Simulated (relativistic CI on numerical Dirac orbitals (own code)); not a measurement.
# Electric-dipole lines of Og⁴³⁺

Calculated at this level of theory: Dirac-Coulomb-Breit CI, orbitals from a KLI potential per configuration, QED by a radiative potential, unscaled Slater integrals (own radial code, finite nucleus).

Configuration list (outside the closed core [Kr] 4d10): 4f14 5s2 5p6 5d7, 4f14 5s2 5p6 5d6 5f, 4f14 5s2 5p5 5d8, 4f14 5s2 5p6 5d6 5g, 4f14 5s2 5p6 5d6 6s, 4f14 5s2 5p5 5d7 5f, 4f14 5s 5p6 5d8, 4f14 5s2 5p6 5d5 5f 6s, 4f14 5s2 5p6 5d6 6p, 4f14 5s2 5p5 5d7 5g, 4f14 5s 5p6 5d7 5f, 4f14 5s2 5p6 5d5 6s 6p, 4f14 5s2 5p5 5d7 6s, 4f13 5s2 5p6 5d8, 4f14 5s2 5p6 5d5 6s2, 4f14 5s2 5p6 5d4 5f 6s2, 4f14 5s2 5p6 5d4 5g 6s2, 4f14 5s2 5p5 5d5 5f 6s2, 4f14 5p6 5d9, 4f14 5p5 5d10, 4f14 5p5 5d9 5f. Double excitations out of closed p, d and f shells are left out; levels of such configurations are missing from the list, as are those of other unlisted configurations, and high levels can miss mixing partners. These lack a partner that the ground configuration has and come out too high: 4f14 5s2 5p5 5d7 5g, 4f14 5s2 5p5 5d7 6s, 4f13 5s2 5p6 5d8.

```csv
λ vac (nm),Lower,Upper,A (s⁻¹),E lower (10³ cm⁻¹),E upper (10³ cm⁻¹)
3.8170,4f14 5s2 5p6 5d7 4P_3/2 [6],4f14 5s2 5p6 5d6 5f 2F°_5/2 [371],2.60e+12,448.2,3068.1
3.8345,4f14 5s2 5p6 5d7 4F_9/2 [5],4f14 5s2 5p6 5d6 5f 2H°_11/2 [362],3.75e+12,438.1,3046.0
3.8351,4f14 5s2 5p6 5d7 4F_9/2 [1],4f14 5s2 5p6 5d6 5f 4D°_7/2 [191],8.16e+12,0.0,2607.5
3.8354,4f14 5s2 5p6 5d7 4F_7/2 [4],4f14 5s2 5p6 5d6 5f 2G°_9/2 [353],2.14e+12,418.4,3025.7
3.8380,4f14 5s2 5p6 5d7 4F_9/2 [1],4f14 5s2 5p6 5d6 5f 2G°_9/2 [190],5.42e+12,0.0,2605.5
3.8411,4f14 5s2 5p6 5d7 4F_9/2 [1],4f14 5s2 5p6 5d6 5f 4F°_9/2 [189],1.32e+12,0.0,2603.4
3.8412,4f14 5s2 5p6 5d7 2D_5/2 [3],4f14 5s2 5p6 5d6 5f 2P°_3/2 [201],9.64e+12,65.6,2668.9
3.8412,4f14 5s2 5p6 5d7 4P_5/2 [7],4f14 5s2 5p6 5d6 5f 4D°_3/2 [365],5.51e+12,453.1,3056.4
3.8423,4f14 5s2 5p6 5d7 4F_7/2 [4],4f14 5s2 5p6 5d6 5f 2G°_7/2 [350],4.95e+12,418.4,3021.0
3.8426,4f14 5s2 5p6 5d7 2P_3/2 [2],4f14 5s2 5p6 5d6 5f 2P°_1/2 [197],1.02e+13,37.7,2640.1
3.8429,4f14 5s2 5p6 5d7 4P_3/2 [6],4f14 5s2 5p6 5d6 5f 2D°_3/2 [364],5.60e+12,448.2,3050.5
3.8447,4f14 5s2 5p6 5d7 2D_5/2 [3],4f14 5s2 5p6 5d6 5f 2D°_5/2 [200],9.80e+12,65.6,2666.6
3.8480,4f14 5s2 5p6 5d7 2P_3/2 [2],4f14 5s2 5p6 5d6 5f 2D°_5/2 [196],9.01e+12,37.7,2636.5
3.8481,4f14 5s2 5p6 5d7 4F_9/2 [1],4f14 5s2 5p6 5d6 5f 2H°_11/2 [186],8.75e+12,0.0,2598.7
3.8488,4f14 5s2 5p6 5d7 4F_9/2 [1],4f14 5s2 5p6 5d6 5f 4F°_9/2 [185],3.54e+12,0.0,2598.2
3.8504,4f14 5s2 5p6 5d7 2P_3/2 [2],4f14 5s2 5p6 5d6 5f 2P°_3/2 [195],8.47e+12,37.7,2634.9
3.8514,4f14 5s2 5p6 5d7 2D_5/2 [3],4f14 5s2 5p6 5d6 5f 2F°_7/2 [199],1.08e+13,65.6,2662.0
3.8525,4f14 5s2 5p6 5d7 4P_5/2 [7],4f14 5s2 5p6 5d6 5f 2D°_5/2 [363],4.52e+12,453.1,3048.8
3.8529,4f14 5s2 5p6 5d7 2D_3/2 [12],4f14 5s2 5p6 5d6 5f 2F°_5/2 [383],1.03e+13,554.9,3150.3
3.8539,4f14 5s2 5p6 5d7 2H_11/2 [9],4f14 5s2 5p6 5d6 5f 2I°_13/2 [368],1.18e+13,463.7,3058.4
3.8551,4f14 5s2 5p6 5d7 4F_9/2 [1],4f14 5s2 5p6 5d6 5f 4G°_11/2 [184],1.80e+12,0.0,2594.0
3.8552,4f14 5s2 5p6 5d7 4F_9/2 [1],4f14 5s2 5p6 5d6 5f 4D°_7/2 [183],1.27e+12,0.0,2593.9
3.8577,4f14 5s2 5p6 5d7 2F_7/2 [10],4f14 5s2 5p6 5d6 5f 2G°_9/2 [372],1.04e+13,485.2,3077.4
3.8587,4f14 5s2 5p6 5d7 2F_5/2 [11],4f14 5s2 5p6 5d6 5f 2G°_7/2 [373],7.67e+12,493.2,3084.7
3.8646,4f14 5s2 5p6 5d7 4F_9/2 [5],4f14 5s2 5p6 5d6 5f 2G°_9/2 [353],5.69e+12,438.1,3025.7
3.8716,4f14 5s2 5p6 5d7 4F_9/2 [5],4f14 5s2 5p6 5d6 5f 2G°_7/2 [350],1.85e+12,438.1,3021.0
3.8724,4f14 5s2 5p6 5d7 2H_11/2 [9],4f14 5s2 5p6 5d6 5f 2H°_11/2 [362],4.35e+12,463.7,3046.0
3.8837,4f14 5s2 5p6 5d7 2F_5/2 [11],4f14 5s2 5p6 5d6 5f 2F°_5/2 [371],5.47e+12,493.2,3068.1
3.8850,4f14 5s2 5p6 5d7 4F_7/2 [4],4f14 5s2 5p6 5d6 5f 4G°_9/2 [337],6.96e+12,418.4,2992.4
3.8898,4f14 5s2 5p6 5d7 4F_7/2 [4],4f14 5s2 5p6 5d6 5f 4D°_5/2 [332],2.05e+12,418.4,2989.3
3.9003,4f14 5s2 5p6 5d7 4P_3/2 [6],4f14 5s2 5p6 5d6 5f 2F°_5/2 [348],4.93e+12,448.2,3012.1
3.9004,4f14 5s2 5p6 5d7 4F_9/2 [5],4f14 5s2 5p6 5d6 5f 2H°_11/2 [346],5.68e+12,438.1,3002.0
3.9031,4f14 5s2 5p6 5d7 2H_11/2 [9],4f14 5s2 5p6 5d6 5f 2G°_9/2 [353],1.76e+12,463.7,3025.7
3.9057,4f14 5s2 5p6 5d7 2F_7/2 [10],4f14 5s2 5p6 5d6 5f 2F°_7/2 [361],4.25e+12,485.2,3045.6
3.9063,4f14 5s2 5p6 5d7 4F_9/2 [5],4f14 5s2 5p6 5d6 5f 4D°_7/2 [342],4.28e+12,438.1,2998.1
3.9292,4f14 5s2 5p6 5d7 4P_5/2 [7],4f14 5s2 5p6 5d6 5f 4D°_7/2 [342],3.78e+12,453.1,2998.1
3.9370,4f14 5s2 5p6 5d7 2D_3/2 [12],4f14 5s2 5p6 5d6 5f 2D°_3/2 [374],4.80e+12,554.9,3094.9
3.9396,4f14 5s2 5p6 5d7 2H_11/2 [9],4f14 5s2 5p6 5d6 5f 2H°_11/2 [346],3.27e+12,463.7,3002.0
3.9545,4f14 5s2 5p6 5d7 2H_11/2 [9],4f14 5s2 5p6 5d6 5f 4G°_9/2 [337],2.26e+12,463.7,2992.4
4.6941,4f14 5s2 5p6 5d7 2H_11/2 [9],4f14 5s2 5p6 5d6 5f 4G°_11/2 [184],8.66e+11,463.7,2594.0
4.7402,4f14 5s2 5p6 5d7 4F_9/2 [5],4f14 5s2 5p6 5d6 5f 4H°_11/2 [164],7.50e+11,438.1,2547.8
4.7487,4f14 5s2 5p6 5d7 2H_11/2 [9],4f14 5s2 5p6 5d6 5f 2K°_13/2 [175],9.04e+11,463.7,2569.5
4.7587,4f14 5s2 5p6 5d7 4F_9/2 [1],4f14 5s2 5p6 5d6 5f 4G°_11/2 [47],8.42e+11,0.0,2101.4
4.7755,4f14 5s2 5p6 5d7 2D_5/2 [3],4f14 5s2 5p6 5d6 5f 4F°_7/2 [54],8.08e+11,65.6,2159.6
4.7837,4f14 5s2 5p6 5d7 4F_9/2 [1],4f14 5s2 5p6 5d6 5f 2G°_9/2 [45],7.23e+11,0.0,2090.5
```

Terms are leading LS components. Brackets give the number of a level in order of energy, since labels repeat. The list gives strong lines, with weight on those to low levels, without lines whose two gauges differ by over a factor of 2.5, among the lowest 400 of 8765 levels, so that lines to higher ones, which can be the strongest, are missing. Levels whose partners in the same complex of configurations lie outside the list can be far off, and so can their lines. Rates are taken at the computed energies, electric ones in the length gauge.

At this charge energies of transitions that change n are usually good to better than 1 %, and those within a shell (Δn = 0) to a few per cent.

LS names give the leading component of a level, which can be under half, so a name can repeat, a term be missing and a line seem to break the LS rules.

The run behind this needed 7.7 s on one thread of Intel Xeon 6975P-C (Granite Rapids). The host was shared, so the time is rough.
